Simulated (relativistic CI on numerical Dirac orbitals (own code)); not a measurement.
# Line list: Electric-dipole lines, Es LXXXVI

These numbers are calculated, not measured: Dirac-Coulomb-Breit CI, separate exchange-only KLI orbitals for each configuration, model QED (radiative potential, 1s self-energy scaled to tabulated hydrogen-like ionisation energies), unscaled Slater integrals (own radial code, finite nucleus).

Configuration list (outside the closed core [Ne]): 3s2 3p2, 3s2 3p 3d, 3s 3p3, 3s2 3d2, 3p4, 3s 3p2 3d, 3p2 3d2, 3s 3p 3d2, 3p3 3d, 3s2 3d 4s, 3s2 3d 4p, 3s2 3p 4s, 3s 3p 3d 4s, 3s2 3p 4p, 3p3 4s, 3s 3p 3d 4p. Levels of other configurations are missing.

```tsv
λ vac (Å)	Lower	Upper	A (s⁻¹)	log gf	S velocity/length
6.3900	3s2 3p 3d 3F°_2 [6]	3s2 3d2 3F_2 [46]	3.02e+13	-0.03	0.98
6.4978	3s2 3p 3d 3P°_2 [10]	3s2 3d2 3P_1 [77]	6.66e+13	0.10	0.96
6.5026	3s 3p2 3d 3D_1 [8]	3s 3p 3d2 3P°_1 [71]	5.03e+13	-0.02	0.97
6.5054	3s2 3p2 3P_0 [1]	3s2 3p 3d 3D°_1 [7]	7.93e+13	0.18	1.02
6.5067	3s2 3p2 3P_1 [2]	3s 3p3 1D°_2 [25]	2.16e+13	-0.16	1.02
6.5109	3s 3p2 3d 3D_2 [13]	3s 3p 3d2 3D°_1 [101]	7.12e+13	0.13	0.93
6.5177	3s2 3p2 3P_1 [2]	3s2 3p 3d 3P°_1 [24]	6.84e+13	0.12	1.01
6.5197	3s2 3p 3d 3P°_2 [10]	3s2 3d2 3P_2 [76]	5.26e+13	0.22	1.00
6.5234	3s 3p2 3d 3D_2 [9]	3s 3p 3d2 3D°_2 [73]	6.80e+13	0.34	0.97
6.5395	3s 3p3 1P°_1 [5]	3s 3p2 3d 3D_1 [43]	7.62e+13	0.17	1.01
6.5428	3s2 3p 3d 3F°_3 [11]	3s2 3d2 1G_4 [75]	5.69e+13	0.52	1.05
6.5489	3s2 3p2 1D_2 [3]	3s 3p3 1D°_2 [25]	6.63e+13	0.33	1.01
6.5547	3s 3p2 3d 3D_3 [12]	3s 3p 3d2 3F°_4 [96]	5.87e+13	0.53	1.02
6.5585	3s 3p2 3d 3G_4 [30]	3s 3p 3d2 3F°_4 [152]	4.40e+13	0.41	0.99
6.5611	3s 3p3 3P°_2 [4]	3s 3p2 3d 3D_2 [39]	4.62e+13	0.17	1.02
6.5695	3s 3p2 3d 3D_2 [13]	3s 3p 3d2 3G°_3 [99]	4.54e+13	0.31	1.02
6.5749	3s 3p2 3d 3D_2 [13]	3s 3p 3d2 3D°_2 [98]	4.94e+13	0.20	0.97
6.5792	3s2 3p 3d 3F°_3 [11]	3s2 3d2 3F_3 [74]	4.59e+13	0.32	1.00
6.5891	3s 3p2 3d 3D_3 [12]	3s 3p 3d2 5D°_3 [94]	4.51e+13	0.31	0.99
6.6225	3s2 3p2 1D_2 [3]	3s2 3p 3d 3F°_3 [22]	3.38e+13	0.19	1.03
6.6277	3s 3p3 3P°_2 [4]	3s 3p2 3d 3D_3 [34]	2.82e+13	0.11	1.04
6.6584	3s2 3p 3d 3D°_1 [7]	3s2 3d2 3F_2 [46]	8.84e+13	0.47	1.03
6.6918	3s2 3p 3d 3F°_4 [36]	3s 3p2 3d 3F_4 [155]	4.82e+13	0.46	1.00
6.6994	3s2 3p 3d 3F°_3 [11]	3s 3p2 3d 3D_2 [72]	3.37e+13	0.05	0.96
6.7207	3s 3p2 3d 3D_2 [9]	3p3 3d 3F°_3 [60]	4.03e+13	0.28	1.04
6.7212	3s2 3p2 1D_2 [3]	3s 3p3 3P°_1 [21]	4.13e+13	-0.08	1.00
6.7225	3s 3p3 1D°_2 [25]	3s 3p2 3d 3F_2 [133]	7.29e+13	0.39	1.00
6.7257	3s2 3p 3d 3F°_2 [6]	3s 3p2 3d 3G_3 [37]	3.46e+13	0.22	1.04
6.7384	3s2 3p 3d 3F°_3 [22]	3s 3p2 3d 3F_3 [129]	5.35e+13	0.41	1.01
6.8379	3s2 3d2 3F_2 [46]	3s 3p 3d2 3G°_3 [164]	9.13e+13	0.65	1.05
```

Terms are leading LS components. Brackets give the number of a level in order of energy, since labels repeat. The list gives strong lines, with weight on those to low levels, among the lowest 200 of 552 levels, so that lines to higher ones, which can be the strongest, are missing. Levels whose partners in the same complex of configurations lie outside the list can be far off, and so can their lines. Rates are taken at the computed energies, electric ones in the length gauge. A velocity-to-length ratio far from 1 marks an uncertain rate.

At this charge energies of transitions that change n are usually good to better than 1 %, and those within a shell (Δn = 0) to a few per cent.

(1) From the table, what is the radiative lifetime of 3s2 3d2 3F_2?

Answers

(1) The listed rates from this level add up to about 1.19e+14 s⁻¹, 99 % of its decay; with all channels τ = 8.36e-15 s.

LS names give the leading component of a level, which can be under half, so a name can repeat, a term be missing and a line seem to break the LS rules.

The run behind this needed 0.71 s (wall time) on one thread (processor not recorded).
